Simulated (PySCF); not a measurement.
Compound: C5H7ClOSi.
SMILES: `C=CO[Si@@H](Cl)C#CC`

Level of theory: TDDFT PBE0/def2-SVPD, vertical, gas phase, core orbitals frozen in the response (PySCF). The structure is a single GFN2-xTB conformer in the gas phase; no vibrational or solvent corrections. Torsions of this conformer, `[CH2:1]=[CH:2][O:3][Si@@H:4]([Cl:5])[C:6]#[C:7][CH3:8]`: C1–C2–O3–Si4 2°, C2–O3–Si4–Cl5 63°.

| state | E (eV) | λ (nm) | f | main configurations (H = HOMO, L = LUMO) |
| --- | --- | --- | --- | --- |
| S1 | 5.92 | 209.4 | 0.0082 | H-2→L (34%), H-1→L+1 (23%), H→L (22%) |
| S2 | 6.02 | 206.1 | 0.051 | H→L (60%), H-2→L (18%), H-1→L+1 (10%) |
| S3 | 6.09 | 203.5 | 0.020 | H→L+1 (56%), H-2→L (22%), H-1→L+1 (10%) |
| S4 | 6.20 | 200.1 | 0.0047 | H-1→L (47%), H-2→L+1 (40%) |
| S5 | 6.23 | 199.1 | 0.015 | H-1→L+1 (52%), H→L+1 (26%), H-2→L (15%) |
| S6 | 6.93 | 178.9 | 0.025 | H→L+2 (55%), H→L+4 (31%) |
| S7 | 7.20 | 172.3 | 0.208 | H→L+3 (37%), H→L+2 (30%), H→L+4 (11%) |
| S8 | 7.28 | 170.4 | 0.102 | H→L+5 (41%), H→L+3 (34%) |

Triplets, Tamm–Dancoff:

```json
{"state": "T1", "E (eV)": "4.36", "λ (nm)": "284.5", "main configurations (H = HOMO, L = LUMO)": "H→L+3 (56%), H→L (31%)"}
{"state": "T2", "E (eV)": "4.91", "λ (nm)": "252.7", "main configurations (H = HOMO, L = LUMO)": "H-1→L (42%), H-2→L+1 (37%)"}
{"state": "T3", "E (eV)": "5.35", "λ (nm)": "231.8", "main configurations (H = HOMO, L = LUMO)": "H-2→L+1 (34%), H-1→L (24%), H-1→L+1 (13%)"}
```

The lowest singlet comes at 209 nm (571 kJ/mol) in the ultraviolet; it is weak; its leading configuration is HOMO-2→LUMO (34%). The most intense listed level is S7 at 7.20 eV (172 nm, f = 0.208), 1.28 eV above S1. Löwdin shares by element: HOMO carbon 65% or more, oxygen 21%; LUMO carbon 34% or more, silicon 18%, chlorine 14% (atoms not listed hold the other 34%). The oscillator strengths of these states sum to 0.434; summed over the whole spectrum of an exact calculation they would give the number of electrons, 76 (Thomas–Reiche–Kuhn). Weighted by f, the mean energy of these states is 6.94 eV. The listed states span 1.35 eV, and the widest gap between neighbours is 0.70 eV (S5 to S6). Singlets were solved by full linear response, triplets in the Tamm–Dancoff approximation.

Hardware: one thread, Arm Neoverse V1 (aarch64), no GPU, shared host with 32 logical CPUs at a one-minute load of 9.4. Cost: 42 s of wall time, 0.92 GiB resident at most.
